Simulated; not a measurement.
Born–Oppenheimer molecular dynamics of H$_{11}$NOSi$_{2}$ (15 atoms, charge 0, multiplicity 1). It starts from a rough guess of a transition structure, not a stationary point.

Theory: UKS PBE0/STO-3G.

```
ensemble                      : NVE (velocity Verlet)
time step                     : 0.5 fs
steps asked                   : 150
starting velocities drawn for : 600 K
seed                          : 364958
```

First frame:

```xyz
15
Properties=species:S:1:pos:R:3
Si -0.253 -0.140 -1.329
H 0.398 -1.161 0.105
H -1.064 0.689 -2.290
H -0.722 -1.453 -1.806
Si 1.704 1.064 -1.165
H -1.193 -0.021 1.254
O -1.549 0.504 0.143
H 0.153 -1.202 1.057
N -0.537 -0.786 2.133
H 2.075 1.447 0.204
H 2.817 0.263 -1.691
H 1.707 2.302 -1.956
H -2.427 0.189 -0.061
H 0.009 -0.243 2.783
H -1.118 -1.452 2.620
```

(1) What does the run give?

(2) What happens to the structure?

(3) How do temperature and energy run in time?

Results:

(1) All steps were run.

```yaml
steps_done: 150
time_covered: 75 fs
mean_temperature_over_the_second_half: 1259 K
spread_of_the_potential_energy_over_the_second_half: 11.9 meV per atom
mean_potential_energy_of_the_second_half_above_the_start: -74.0 meV per atom
```

The conserved energy stayed within 0.86 meV per atom of its start (net change 0.18 meV per atom), so the integration is sound. The kinetic energy rose, since the run started high on the potential surface and went downhill. It ends in pieces (H2 + H3N + H6OSi2), so much of that is their flight and rotation, not heat. A run of 0.075 ps of so small a system gives no equilibrium averages. The orbitals were unrestricted but ended closed-shell. Limits of this set-up: minimal basis.

(2) The planned step would form Si1–O7, H6–N9, H2–H8 and break Si1–H2, H6–O7, H8–N9. These pairs go: Si1–O7 2.07 → 1.84 Å, H6–N9 1.34 → 1.18 Å, H2–H8 0.98 → 0.82 Å, Si1–H2 1.88 → 6.67 Å, H6–O7 1.28 → 2.11 Å, H8–N9 1.34 → 3.87 Å. In the last frame they stand as after the step (other bonds may differ from the relaxed reactants and products). It ends as H2 + H3N + H6OSi2. Pairs count as bonded within 1.25 times the sum of covalent radii (0.12 Å more for H–H). The details hang on the random start.

(3) 
```csv
time (fs),T (K),potential energy less start (eV),conserved less start (meV/atom)
0,600,0.000,0.00
6,906,-0.519,-0.31
12,1101,-0.846,-0.34
18,1105,-0.852,-0.28
24,1195,-1.006,-0.49
30,1274,-1.131,0.05
36,1213,-1.032,-0.09
42,1312,-1.200,-0.29
48,1366,-1.291,-0.29
54,1319,-1.214,-0.31
60,1202,-1.015,-0.20
66,1186,-0.988,-0.24
72,1215,-1.034,-0.12
```

Run time: 16 min on 1 thread of Arm Neoverse N1 (shared host), peak memory 0.16 GiB.
